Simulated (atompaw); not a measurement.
## Building the PAW (atompaw) potential for H (PBE, scalar-relativistic).

atompaw 4.2.0.5 was run on this input:

```
H 1
GGA-PBE scalarrelativistic loggrid 1500 logderivrange -2 5 176
1 0 0 0 0 0
1 0 1
0 0 0
v
1
1.55 1.45 1.35 0.80
y
2.85
n
y
0.45
y
1.6
n
modrrkj vanderbiltortho sinc
bessel
1.55
1.55
1.35
1.35
PWSCFOUT
UPFDX 0.0125d0 UPFXMIN -7.d0 UPFZMESH 1.d0
END
```

Command:

```bash
atompaw < H.input > H.log
```

Output (summary file):

```
Completed calculations for H (AE)

 Exchange-correlation type: GGA, Perdew-Burke-Ernzerhof

 Radial integration grid is logarithmic
 r0 =   6.3033849E-03 h =   6.3033849E-03   n =      1500 rmax =   8.0000000E+01

 Scalar relativistic calculation

 AEatom converged in  19 iterations
   nz     =   1.00
   delta  =       3.489477970278E-18

 All Electron Orbital energies:
  n  l      occupancy      energy
  1  0      1.0000000E+00 -4.7720390E-01

 Total energy
   Total                    :       -0.91786924245381

 ---
 Completed calculations for H (SC)

 Exchange-correlation type: GGA, Perdew-Burke-Ernzerhof

 Radial integration grid is logarithmic
 r0 =   6.3033849E-03 h =   6.3033849E-03   n =      1500 rmax =   8.0000000E+01

 Scalar relativistic calculation

 SCatom converged in   1 iterations
   nz     =   1.00
   delta  =       3.609819067908E-20

 Valence Electron Orbital energies:
  n  l      occupancy      energy
   1  0      1.0000000E+00 -4.7720390E-01

 Total energy
   Total                    :       -0.91786924245381
   Valence                  :       -0.91786924245381

 PAW parameters:
       lmax =            1
         rc =    1.5502746980553308
        irc =          875
   rc_shape =    1.4460026204955339
    rc_vloc =    1.3487155225380127
    rc_core =   0.79672474328991139
   Vloc: truncated form - Vps(r)=A.sin(qr)/r for r<rc
   Projector type: modified RKKJ projectors + Vanderbilt ortho.
   Sinc^2 compensation charge shape zeroed at   1.4460E+00

 Number of basis functions     4
 No.   n  nodes  l      Energy         Cp coeff         Occ
  1    1    0    0   -0.4772039E+00  0.6303700E+02  0.1000000E+01
  2  999    1    0    0.2850000E+01  0.1032743E+02  0.0000000E+00
  3  999    0    1    0.4500000E+00  0.1806568E+02  0.0000000E+00
  4  999    1    1    0.1600000E+01  0.2987681E+01  0.0000000E+00

 Eigenvalues of overlap operator (in the basis of projectors):
    1        1.36484754E-01
    2        1.14798683E+00
    3        1.09277618E+01
    4        7.10856305E+01

 Orbital leakage outside PAW augmentation regions
   orb  is_core?  %out_of_sphere
   1 0    F          44.94

 Summary of PAW energies
   Total valence energy     :     -0.91787115695544
   Smooth energy            :      0.60716121134318
   One center               :     -1.52503236829862
   Smooth kinetic           :      0.66871913128877
   Vloc energy              :      0.10140059375610
   Smooth exch-corr         :     -0.42947068239667
   One-center xc            :     -0.07325910661044
```

The run took about 0.23 s on one core of a shared server CPU.
